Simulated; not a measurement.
The nobelium ion No12+, 90 electrons, occupied as [Rn] 5f4.

Method: Dirac Kohn-Sham, BLYP, spin-unpolarised, spherical densities, finite nucleus; open shells fill j = l - 1/2 first; Fermi nuclear charge, rms radius 5.9 fm (estimated from 0.836 A^(1/3) + 0.57 fm); computed with a radial shooting solver on a logarithmic mesh with Libxc functionals.

Energy parts (hartree):
part                       energy
total                 -36718.1769
kinetic                47982.0769
electron-nucleus      -96798.1531
Hartree                12672.1172
exchange-correlation    -574.2179

Orbitals (lengths in bohr, moments of r in powers of bohr; r(max) is where P^2 peaks):
| orbital | occ. | eigenvalue (hartree) | r(max) |
|---|---|---|---|
| 1s1/2 | 2 | -5502.210 | 0.006636 |
| 2s1/2 | 2 | -1077.727 | 0.04114 |
| 2p1/2 | 2 | -1045.171 | 0.02831 |
| 2p3/2 | 4 | -806.8085 | 0.03864 |
| 3s1/2 | 2 | -287.4433 | 0.1170 |
| 3p1/2 | 2 | -272.1049 | 0.1074 |
| 3p3/2 | 4 | -215.7190 | 0.1276 |
| 3d3/2 | 4 | -191.6051 | 0.09731 |
| 3d5/2 | 6 | -180.9493 | 0.1025 |
| 4s1/2 | 2 | -83.97465 | 0.2590 |
| 4p1/2 | 2 | -76.75756 | 0.2539 |
| 4p3/2 | 4 | -61.28084 | 0.2918 |
| 4d3/2 | 4 | -49.91355 | 0.2782 |
| 4d5/2 | 6 | -47.19676 | 0.2885 |
| 4f5/2 | 6 | -32.24100 | 0.2395 |
| 4f7/2 | 8 | -31.47493 | 0.2439 |
| 5s1/2 | 2 | -26.19442 | 0.5232 |
| 5p1/2 | 2 | -23.13943 | 0.5320 |
| 5p3/2 | 4 | -18.92898 | 0.6045 |
| 5d3/2 | 4 | -14.38909 | 0.6328 |
| 5d5/2 | 6 | -13.73619 | 0.6541 |
| 6s1/2 | 2 | -9.85502 | 1.026 |
| 6p1/2 | 2 | -8.71567 | 1.076 |
| 5f5/2 | 4 | -8.43947 | 0.7230 |
| 5f7/2 | 0 | -8.30532 | 0.7342 |
| 6p3/2 | 4 | -7.61202 | 1.216 |

The highest occupied level is 6p3/2 at -207.13 eV. The configuration is held as typed, so some empty levels lie below it. The density falls to 0.001 e/bohr^3 at r = 2.50 bohr.

Run time: the calculation behind this took 0.19 s of wall time on one thread (processor not recorded).
